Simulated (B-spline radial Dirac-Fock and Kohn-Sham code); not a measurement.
# Bk²⁺: non-radiative channels of the K vacancy

System: berkelium as Bk²⁺, [Rn] 5f9.

Calculated with a radial finite-basis atomic code, using independent-particle rates on relativistic LDA orbitals of the hole state (multipoles up to L = 3, Coulomb Auger matrix elements, transition energies from Dirac-Fock). Kinetic energies are configuration averages from the vacuum level; the two-hole energies are estimated from single-hole states. The rates lack the Breit term, which in heavy atoms raises K-L1L1 and K-L1L2.

```
transition  kinetic energy (eV)  width (meV)  share (%)
    K-L1L1              80655.0          241       10.6
    K-L1L2              81553.2          399       17.6
    K-L1L3              86537.9          184        8.1
    K-L2L3              87363.7          394       17.4
    K-L3L3              92338.6          116        5.1
    K-L1M1              99581.7         99.8        4.4
    K-L1M2              99967.0         94.4        4.2
    K-L2M1             100463.4         66.3        2.9
    K-L2M3             102039.8         84.3        3.7
    K-L3M2             105798.6         70.7        3.1
```

The listed channels hold 77 % of the non-radiative rate. Summed by principal shells, of 2.26 eV in all: KLL 59.9 %, KLM 26.1 %, KLN 7.0 %, KMM 2.7 %, KLO 1.8 %, KMN 1.4 %.
